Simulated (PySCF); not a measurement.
Ionisation energy along the 16-electron series

Calculated with PySCF 2.14 and a two-component X2C-1e Hamiltonian (Gaussian nucleus, no Breit or QED terms), each ion in its own even-tempered basis scaled to its charge; GMP2 freezes 1s2 and drops the highest virtual spinors. Values in eV. NIST values: (m) measured, (s) semi-empirical, (t) theoretical.

| ion | configuration | GHF (spin-free) | GMP2 (spin-free) | GHF (screened spin-orbit) | GMP2 (screened spin-orbit) | NIST |
| --- | --- | --- | --- | --- | --- | --- |
| Pa⁷⁵⁺ | [Ne] 3s2 3p4 | 10041.4 | 10042.9 | 9796.6 | 9797.3 | 9790 ± 100 (t) |
| U⁷⁶⁺ | [Ne] 3s2 3p4 | 10310.5 | 10312.0 | 10052.2 | 10053.0 | 10040 ± 110 (t) |
| Np⁷⁷⁺ | [Ne] 3s2 3p4 | 10583.6 | 10585.1 | 10311.3 | 10312.0 | 10300 ± 120 (t) |

Between Z = 91 and Z = 93 the GMP2 (screened spin-orbit) value grows as Z to the power 2.36.
